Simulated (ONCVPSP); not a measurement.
## Scattering properties, ONCV potential for K (Z = 19)

```
Element                 : K (Z = 19)
Generator               : ONCVPSP 4.0.1
Type                    : optimised norm-conserving Vanderbilt (ONCV)
Functional              : PBE
Relativity              : scalar-relativistic
Frozen core             : [Ne]
Valence charge          : 9
Reference configuration : 3s2 3p6 4s1
Partial waves           : 3s+4s: rc 2.40 bohr, ncon 4, nbas 7, qcut 6.6 1/bohr, 2 projectors; 3p: rc 1.70 bohr, ncon 4, nbas 8, qcut 9.3 1/bohr, 1 projector; d scattering state at 0.34 Ha: rc 1.85 bohr, ncon 3, nbas 7, qcut 5.4 1/bohr, 2 projectors, debl 3.9 Ha; f scattering state at 0.22 Ha: rc 2.20 bohr, ncon 4, nbas 7, qcut 5.4 1/bohr, 3 projectors, debl 1.7 Ha
Local potential         : polynomial inside 1.35 bohr (lpopt 5, dvloc0 6 Ha)
Core correction         : Teter function fitted to the true core (icmod 2), fcfact 0.65
```

The phase is arctan(r·R′/R) of the radial function R(r), unwrapped; energies in Ha, scanned from -3 to 5 Ha. A pole is an energy at which the radial function vanishes at the test radius. The pseudo phase is shifted by a multiple of π to meet the all-electron one at the reference energy, and phase errors are pseudo minus all-electron; the curves can meet again beyond the range given. Levels narrower than the energy grid can be missing from the lists of poles.

| channel | radius (bohr) | reference energy (Ha) | poles, all-electron | poles, pseudo | unbroken range about the reference energy with phases within 0.05 rad | phase error 1 Ha above the reference energy (rad) |
| --- | --- | --- | --- | --- | --- | --- |
| s | 2.44 | -0.09 | -1.20, 2.42 | -1.20, 2.37 | below 3.5 | -0.002 |
| p | 1.73 | -0.69 | 0.28 | 0.28 | the whole range | -0.000 |
| d | 1.88 | 0.34 | 1.04 | 1.05 | below 2.4 | +0.007 |
| f | 2.23 | 0.22 | 3.08 | 3.08 | the whole range | +0.000 |

Phases in the f channel:

```tsv
E (Ha)	all-electron	pseudo
-2.98	1.376	1.376
-2.76	1.369	1.369
-2.54	1.362	1.362
-2.32	1.353	1.353
-2.10	1.344	1.344
-1.88	1.333	1.333
-1.66	1.321	1.321
-1.44	1.306	1.306
-1.22	1.290	1.290
-1.00	1.270	1.270
-0.78	1.246	1.246
-0.56	1.217	1.217
-0.34	1.180	1.180
-0.12	1.131	1.131
0.10	1.064	1.064
0.32	0.968	0.968
0.54	0.820	0.820
0.76	0.577	0.577
0.98	0.175	0.175
1.20	-0.350	-0.350
1.42	-0.786	-0.786
1.64	-1.057	-1.057
1.86	-1.222	-1.222
2.08	-1.329	-1.329
2.30	-1.405	-1.405
2.52	-1.463	-1.463
2.74	-1.510	-1.510
2.96	-1.550	-1.550
3.18	-1.588	-1.588
3.40	-1.626	-1.626
3.62	-1.666	-1.666
3.84	-1.712	-1.712
4.06	-1.772	-1.772
4.28	-1.859	-1.859
4.50	-2.007	-2.007
4.72	-2.317	-2.317
4.94	-3.047	-3.049
```

Cost: the ONCVPSP run behind this took 6 s (wall time) on one thread (processor not recorded).
